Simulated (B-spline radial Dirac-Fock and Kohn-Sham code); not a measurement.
Magnetic form factor of the 4d shell of Cf⁵⁸⁺

System: californium as Cf⁵⁸⁺, [Kr] 4d4.

Input file task.json (cfg lists n, l and occupation; rrms is the nuclear radius in fm):

```json
{"items": [{
  "Z": 98,
  "q": 58,
  "cfg": [[1, 0, 2], [2, 0, 2], [2, 1, 6], [3, 0, 2], [3, 1, 6], [3, 2, 10], [4, 0, 2], [4, 1, 6], [4, 2, 4]],
  "A": 251,
  "rrms": 5.8435,
  "do": ["scatter"],
  "s": [0.0, 0.03, 0.04, 0.05, 0.06, 0.08, 0.1, 0.13, 0.16, 0.21, 0.26, 0.34, 0.43, 0.55, 0.69, 0.88, 1.12, 1.43, 1.82, 2.31, 2.94, 3.74, 4.75],
  "pz": [0, 0.1, 0.13, 0.18, 0.25, 0.33, 0.45, 0.6, 0.82, 1.1, 1.5, 2.0, 2.7, 3.7, 4.9, 6.7, 9.0, 12.0, 16.0, 22.0, 30.0],
  "hv_scatter": [1000, 2000, 5000, 17479.3, 30000, 50000, 100000, 1000000]
}]}
```

Run with: `python xray_run.py task.json out`

Calculated with a radial atomic solver, using Dirac-Fock orbitals of the configuration average with a finite nucleus. ⟨j_K⟩ is the integral of the 4d radial density with the spherical Bessel function j_K(4πsr), s = sin θ/λ.

```
s (Å⁻¹)    ⟨j0⟩    ⟨j2⟩    ⟨j4⟩
      0  1.0000  0.0000  0.0000
   0.03  0.9994  0.0002  0.0000
   0.04  0.9989  0.0004  0.0000
   0.05  0.9983  0.0007  0.0000
   0.06  0.9976  0.0010  0.0000
   0.08  0.9957  0.0017  0.0000
    0.1  0.9933  0.0027  0.0000
   0.13  0.9887  0.0045  0.0000
   0.16  0.9830  0.0068  0.0000
   0.21  0.9709  0.0116  0.0000
   0.26  0.9556  0.0176  0.0001
   0.34  0.9252  0.0295  0.0003
   0.43  0.8827  0.0458  0.0008
   0.55  0.8145  0.0714  0.0020
   0.69  0.7221  0.1045  0.0048
   0.88  0.5842  0.1501  0.0114
   1.12  0.4087  0.1990  0.0255
   1.43  0.2142  0.2333  0.0521
```

Radial moments of the shell: ⟨r²⟩ = 0.09082, ⟨r⁴⟩ = 0.01202, ⟨r⁶⟩ = 0.002073 in powers of bohr.
